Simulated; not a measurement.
The numbers below are computed, except where a source is named.
Po LVIII, 27 electrons, occupied as [Ar] 3d9.

Level of theory: Dirac Kohn-Sham, BLYP, spin-unpolarised, spherical densities, finite nucleus; open shells fill j = l - 1/2 first; Fermi nuclear charge, rms radius 5.5628 fm (a radial shooting solver on a logarithmic mesh with Libxc functionals).

Energy parts (Ry):
part                       energy
total                 -38973.8723
kinetic                46470.8680
electron-nucleus      -91056.3944
Hartree                 6164.5142
exchange-correlation    -552.8601

Orbitals (lengths in bohr, moments of r in powers of bohr; r(90%) holds 90 % of the orbital's charge):
orbital,occ.,eigenvalue (Ry),r(90%),<r^4>,<1/r>,<r>
1s1/2,2,-7096.687,0.0285,3.136e-07,105.2,0.01554
2s1/2,2,-1485.143,0.101,0.00004383,26.20,0.06449
2p1/2,2,-1439.576,0.0884,0.00002560,26.15,0.05273
2p3/2,4,-1257.777,0.100,0.00004232,20.59,0.06183
3s1/2,2,-534.7437,0.241,0.001421,9.863,0.1640
3p1/2,2,-514.8773,0.232,0.001206,9.776,0.1543
3p3/2,4,-471.5074,0.252,0.001696,8.317,0.1694
3d3/2,4,-440.3283,0.225,0.001056,8.194,0.1461
3d5/2,5,-430.9396,0.231,0.001167,7.875,0.1507
4s1/2,0,-269.6847,0.457,0.01909,4.864,0.3224
4p1/2,0,-261.0388,0.454,0.01833,4.802,0.3165
4p3/2,0,-245.7936,0.483,0.02362,4.272,0.3383

The highest occupied level is 3d5/2 at -5863.2 eV. For comparison, the ionisation energy in NIST's Atomic Spectra Database is 5930 eV (theoretical). In exact Kohn-Sham theory the highest level is minus the ionisation energy; the functional's error, spin-orbit coupling or QED terms that a run lacks, the filling of open shells and the uncertainty of a tabulated value can all part the two. Summed over all electrons, <r^2> = 0.5174 bohr^2, which gives a Langevin (diamagnetic) susceptibility term of -0.41 x 10^-6 cm^3/mol.

Beside tabulated values, note that spin-unpolarised runs miss the spin-polarisation part of the exchange energy of open shells.

The run behind this needed 0.07 s (wall time) on one thread (processor not recorded).
